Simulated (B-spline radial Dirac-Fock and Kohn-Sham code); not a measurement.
Calculated with an atomic code on a B-spline grid, using multi-electron Dirac-Fock with separately optimised hole states, Breit and Lamb-shift corrections added in first order. Free neutral atoms.

Q: Order these X-ray lines by photon energy, lowest first.
A. In Lα1
B. Tl Mα1
C. Kr Lγ5
D. Yb Mα1
E. Pd Lγ1
F. Po Mγ

A: D (1522.5 eV), C (1701.2 eV), B (2272.6 eV), F (2824.9 eV), A (3287.8 eV), E (3330.0 eV).

Q: Order these X-ray lines by photon energy, lowest first.
A. Nd Mζ1
B. Ga Lη
C. Ba Mγ
D. Sm Mζ1
E. W Mζ1
F. Ho Mζ1

A: A (742.2 eV), D (822.5 eV), C (976.5 eV), B (981.1 eV), F (1037.6 eV), E (1378.7 eV).
